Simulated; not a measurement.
Species: Pu+. Configuration: [Rn] 5f5 6d1 7s1 (not the ground configuration). All-electron calculation, Dirac Kohn-Sham, PBE, spin-unpolarised, spherical densities, finite nucleus; open shells are shared between the two j in proportion to 2j + 1; Fermi nuclear charge, rms radius 5.8948 fm. Program: a radial shooting solver on a logarithmic mesh with Libxc functionals.

Radial electron density D(r) = 4 pi r^2 rho(r):

```
   r/bohr * D(r) (the largest magnitude, 182, reaches the edge; | marks zero)
 0.001178 |         *
 0.001382 |           *
 0.001622 |             *
 0.001903 |                *
 0.002216 |                   *
   0.0026 |                      *
 0.003051 |                          *
  0.00358 |                              *
 0.004202 |                                  *
 0.004931 |                                     *
  0.00574 |                                        *
 0.006736 |                                          *
 0.007905 |                                           *
 0.009276 |                                           *
  0.01089 |                                          *
  0.01277 |                                        *
  0.01487 |                                       *
  0.01745 |                                      *
  0.02048 |                                       *
  0.02403 |                                          *
   0.0282 |                                               *
  0.03283 |                                                   *
  0.03853 |                                                      *
  0.04522 |                                                     *
  0.05306 |                                                  *
  0.06227 |                                             *
  0.07307 |                                            *
  0.08507 |                                              *
  0.09983 |                                                   *
   0.1172 |                                                     *
   0.1375 |                                                *
   0.1613 |                                       *
   0.1893 |                                 *
   0.2204 |                                  *
   0.2587 |                                     *
   0.3035 |                                     *
   0.3562 |                               *
    0.418 |                     *
   0.4866 |               *
   0.5711 |            *
   0.6701 |           *
   0.7864 |         *
   0.9229 |       *
    1.083 |     *
    1.261 |   *
     1.48 |  *
    1.736 | *
    2.038 | *
    2.391 |*
    2.806 |*
    3.267 *
    3.833 *
    4.498 *
    5.279 *
    6.195 *
     7.27 *
    8.463 *
    9.932 *
```

D(r) has 4 maxima, at r = 0.00850, 0.0408, 0.114, 0.282 bohr, and minima at 0.0176, 0.0719, 0.202 bohr, inside which lie 2.09, 10.88, 30.19 electrons.

Cost: the calculation behind this took 0.27 s of wall time on one thread (processor not recorded).
